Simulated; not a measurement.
`CO[SiH](C)S` + `C=C(C)I` → `C/C=C(\C)I` + `CO[SiH2]S`  (formal exchange of groups at a C–Si bond)

Isolated molecules relaxed with PBE0-D4/def2-TZVP; ΔE leaves out vibrations. CBS: MP2 limit from def2 TZ/QZ plus the TZ coupled-cluster correction, frozen cores. This one scheme is used for every species. Functionals use def2-TZVPP. B3LYP here is the variant with VWN-RPA as its local correlation; programs differ in this. def2 core potentials past Kr. For I outer-core shells are correlated without core-valence functions, which leaves a few kJ/mol of doubt a bond. One conformer a species, not always the lowest.

`CO[SiH](C)S`:

```xyz
13

C     1.607   -0.153   -1.403
O     0.801   -0.643   -0.358
Si   -0.300    0.269    0.445
C    -1.161   -0.860    1.631
S    -1.768    1.126   -0.865
H     2.216    0.699   -1.077
H     2.276   -0.953   -1.723
H     0.997    0.158   -2.259
H     0.395    1.410    1.102
H    -1.841   -0.298    2.275
H    -1.741   -1.612    1.091
H    -0.431   -1.378    2.257
H    -1.051    2.233   -1.115
```

`C=C(C)I`:

Cartesian coordinates in Å:
```
C 1.160 0.057 0.796
C 0.354 0.057 -0.252
C -1.124 -0.099 -0.222
I 1.164 0.294 -2.178
H 2.232 0.175 0.716
H 0.738 -0.066 1.790
H -1.619 0.770 -0.661
H -1.438 -0.973 -0.798
H -1.467 -0.216 0.809
```

`C/C=C(\C)I`:

Cartesian coordinates in Å:
```
C -0.946 1.138 -0.787
C -0.942 0.148 0.329
C 0.072 -0.635 0.679
C 1.427 -0.727 0.071
I -0.201 -1.948 2.304
H -1.160 2.140 -0.405
H -0.001 1.179 -1.329
H -1.737 0.899 -1.505
H -1.866 0.077 0.894
H 2.200 -0.496 0.808
H 1.533 -0.036 -0.767
H 1.621 -1.740 -0.292
```

`CO[SiH2]S`:

Cartesian coordinates in Å:
```
C -0.573 1.350 0.814
O -0.097 0.025 0.734
Si 0.028 -0.784 -0.686
S 1.063 -2.609 -0.385
H -0.396 1.714 1.827
H -0.052 2.011 0.111
H -1.648 1.400 0.610
H 0.732 0.085 -1.667
H -1.301 -1.177 -1.219
H 2.244 -2.016 -0.140
```

```tsv
level	ΔE (eV)
B3LYP-D4	0.54
HF/def2-QZVPP	0.49
```

(1) What does CCSD(T)/CBS give? (Estimate.)

Largest T1 diagnostic among the species: 0.011.

Answers

(1) The calculation gave: +0.54 eV. The listed levels differ from it by 0.00, -0.05 eV.

CCSD(T)/CBS has its own doubt, a few kJ/mol and more with outer-core shells, so smaller differences from it don't rank the levels.

Wall-clock times of runs on species here (9 to 13 atoms): PBE0-D4/def2-TZVPP single point (4 runs), 2.2 to 8 s each on 2 to 4 threads, plus one NVIDIA H100 GPU for one of the runs; CCSD(T)/def2-QZVPP single point, 14 s on one NVIDIA H100 GPU, with 2 threads; PBE0-D4/def2-TZVP relaxation (4 runs), 9 to 67 s each on 2 to 4 threads, plus one NVIDIA H100 GPU for 2 of the runs; PBE0-D4/def2-TZVP vibrational analysis (2 runs), 42 s to 3.1 min each on 2 to 4 threads, plus one NVIDIA H100 GPU for one of the runs. They ran on various AMD EPYC and Arm Neoverse processors. The hosts and some GPUs were shared, and the program was a development build.
